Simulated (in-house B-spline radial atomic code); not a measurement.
Response and correlation along the 64-electron series, closed shell [Kr] 4d10 4f14 5s2 (5p1/2)2; the second-order energy is extrapolated in partial waves. Computed with an all-electron radial atomic-structure program (B-spline basis): relativistic RPA and second-order many-body perturbation theory on Dirac-Hartree-Fock.

Closed in jj coupling only.

For ions that NIST doesn't list, the configuration is carried over from the isoelectronic series.

```json
{"ion": "Lr39+", "Z": "103", "dipole polarisability (bohr³)": "0.050803", "quadrupole polarisability (bohr⁵)": "0.014066", "ratio of RPA to uncoupled dipole": "0.92263", "second order correlation energy (Eh)": "-4.7617", "C6 of two such ions (Eh bohr⁶)": "0.030314"}
{"ion": "Rf40+", "Z": "104", "dipole polarisability (bohr³)": "0.046918", "quadrupole polarisability (bohr⁵)": "0.012425", "ratio of RPA to uncoupled dipole": "0.92329", "second order correlation energy (Eh)": "-4.7717", "C6 of two such ions (Eh bohr⁶)": "0.027162"}
{"ion": "Db41+", "Z": "105", "dipole polarisability (bohr³)": "0.043359", "quadrupole polarisability (bohr⁵)": "0.010992", "ratio of RPA to uncoupled dipole": "0.92395", "second order correlation energy (Eh)": "-4.782", "C6 of two such ions (Eh bohr⁶)": "0.024369"}
{"ion": "Sg42+", "Z": "106", "dipole polarisability (bohr³)": "0.040094", "quadrupole polarisability (bohr⁵)": "0.0097363", "ratio of RPA to uncoupled dipole": "0.9246", "second order correlation energy (Eh)": "-4.7927", "C6 of two such ions (Eh bohr⁶)": "0.021888"}
{"ion": "Bh43+", "Z": "107", "dipole polarisability (bohr³)": "0.037096", "quadrupole polarisability (bohr⁵)": "0.0086349", "ratio of RPA to uncoupled dipole": "0.92524", "second order correlation energy (Eh)": "-4.8037", "C6 of two such ions (Eh bohr⁶)": "0.019682"}
{"ion": "Hs44+", "Z": "108", "dipole polarisability (bohr³)": "0.03434", "quadrupole polarisability (bohr⁵)": "0.0076667", "ratio of RPA to uncoupled dipole": "0.92587", "second order correlation energy (Eh)": "-4.8151", "C6 of two such ions (Eh bohr⁶)": "0.017717"}
{"ion": "Mt45+", "Z": "109", "dipole polarisability (bohr³)": "0.031809", "quadrupole polarisability (bohr⁵)": "0.0068153", "ratio of RPA to uncoupled dipole": "0.9265", "second order correlation energy (Eh)": "-4.8269", "C6 of two such ions (Eh bohr⁶)": "0.015965"}
{"ion": "Ds46+", "Z": "110", "dipole polarisability (bohr³)": "0.029477", "quadrupole polarisability (bohr⁵)": "0.0060643", "ratio of RPA to uncoupled dipole": "0.92713", "second order correlation energy (Eh)": "-4.839", "C6 of two such ions (Eh bohr⁶)": "0.014399"}
{"ion": "Rg47+", "Z": "111", "dipole polarisability (bohr³)": "0.027326", "quadrupole polarisability (bohr⁵)": "0.0054008", "ratio of RPA to uncoupled dipole": "0.92775", "second order correlation energy (Eh)": "-4.8517", "C6 of two such ions (Eh bohr⁶)": "0.012998"}
{"ion": "Cn48+", "Z": "112", "dipole polarisability (bohr³)": "0.025343", "quadrupole polarisability (bohr⁵)": "0.0048143", "ratio of RPA to uncoupled dipole": "0.92837", "second order correlation energy (Eh)": "-4.8648", "C6 of two such ions (Eh bohr⁶)": "0.011744"}
{"ion": "Fl50+", "Z": "114", "dipole polarisability (bohr³)": "0.021823", "quadrupole polarisability (bohr⁵)": "0.0038346", "ratio of RPA to uncoupled dipole": "0.9296", "second order correlation energy (Eh)": "-4.8927", "C6 of two such ions (Eh bohr⁶)": "0.0096079"}
{"ion": "Mc51+", "Z": "115", "dipole polarisability (bohr³)": "0.02026", "quadrupole polarisability (bohr⁵)": "0.0034258", "ratio of RPA to uncoupled dipole": "0.93022", "second order correlation energy (Eh)": "-4.9076", "C6 of two such ions (Eh bohr⁶)": "0.0086994"}
{"ion": "Lv52+", "Z": "116", "dipole polarisability (bohr³)": "0.018816", "quadrupole polarisability (bohr⁵)": "0.0030627", "ratio of RPA to uncoupled dipole": "0.93083", "second order correlation energy (Eh)": "-4.9231", "C6 of two such ions (Eh bohr⁶)": "0.0078823"}
{"ion": "Ts53+", "Z": "117", "dipole polarisability (bohr³)": "0.017479", "quadrupole polarisability (bohr⁵)": "0.0027396", "ratio of RPA to uncoupled dipole": "0.93145", "second order correlation energy (Eh)": "-4.9393", "C6 of two such ions (Eh bohr⁶)": "0.0071461"}
{"ion": "Og54+", "Z": "118", "dipole polarisability (bohr³)": "0.016242", "quadrupole polarisability (bohr⁵)": "0.0024519", "ratio of RPA to uncoupled dipole": "0.93207", "second order correlation energy (Eh)": "-4.9564", "C6 of two such ions (Eh bohr⁶)": "0.0064823"}
```

(1) How fast does the dipole polarisability fall along the series?

Answers

(1) From 0.0508 to 0.01624 bohr³; a fit of its logarithm against log Z from Z = 103 to 118 has slope -8.38.

Cost: 15 timed runs behind this took 8.6 to 37 s of wall time each (median 14 s), on one thread (processor not recorded).
